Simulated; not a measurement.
Someone proposes this structure and relaxes it. Ge2O4, start arrangement: planar triangle, atoms in the order O-O-Ge-O-Ge-O.

```xyz
6

O     -1.5618    -0.9032     0.0000
O      0.0000    -0.9032     0.0000
Ge     1.5618    -0.9032     0.0000
O      0.7809     0.4555     0.0000
Ge     0.0000     1.7986     0.0000
O     -0.7809     0.4555     0.0000
```
Charge 0, spin multiplicity 1.

Problem. Describe the outcome of relaxing it with B3LYP (VWN5)-D3(BJ)/def2-TZVP, restricted.

Solution. After 10 energy evaluations the energy has fallen by 20.49 eV and the atoms rearrange to a network that is planar, 6 bonds (2 Ge with 2 neighbours, 4 O with 2 neighbours). Against the start: No longer counted as bonds: O2–O4 (1.57 → 2.84 Å), O2–O6 (1.57 → 2.43 Å), O4–O6 (1.56 → 2.84 Å). The end point (C2v): first-order saddle, 130i cm⁻¹. The lowest imaginary mode moves mainly O1, O4, O2, O6. The symmetry of the start probably held the run here.
Displaced along the imaginary mode, the structure relaxes by a further 0.227 eV and now the bonds are those of the previous point: three-dimensional, 6 bonds (2 Ge with 2 neighbours, 4 O with 2 neighbours) (now against before: sorted bond angles differing by up to 21°; Ge–O–O–O torsions 80° against 0°). The end point (Cs): minimum.

Final geometry:
Bonds (Å): O1–O2 1.440, O1–O6 1.440, O2–Ge3 1.848, Ge3–O4 1.801, O4–Ge5 1.801, Ge5–O6 1.848; angles (°): O2–O1–O6 109.8, O1–O2–Ge3 113.5, O2–Ge3–O4 98.8, Ge3–O4–Ge5 128.0, O4–Ge5–O6 98.8, O1–O6–Ge5 113.5.

The multiplicity was held at 1; other spin states were not compared, and one may lie lower. Bonds are judged by distance (1.2 times the sum of covalent radii, 1.32 for bridging hydrogen, 1.5 where pieces are held stiffly; atoms across a flat four-ring of two O, N, S or halogen bridges, and doubly bridged s-block atoms, are not joined).
